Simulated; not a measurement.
C₂H₁₀FNSi₂, SMILES CC[SiH2][Si@@H](N)F.

Coordinates come from a PBE0-D3(BJ)/def2-SVP optimisation. The structure was generated by enumeration; whether it is a known compound was not checked. Other conformers were not sampled.

Two levels are set side by side: PBE/def2-SVPD and PBE0/def2-SVPD. Energy differences of separate SCF runs at the same geometry; the states with an electron removed or added have multiplicity 2 and 2. Differences are taken from unrounded values.

```csv
quantity,PBE0
vertical ionisation energy (eV),9.69
vertical singlet–triplet gap (eV),5.82
```

### Question
What does PBE give, and how far is it from PBE0? (An estimate is asked for; the answer gives what the named calculation found.)

### Answer

| quantity | PBE | PBE minus PBE0 |
|---|---|---|
| vertical ionisation energy (eV) | 9.25 | -0.44 |
| vertical singlet–triplet gap (eV) | 5.47 | -0.35 |
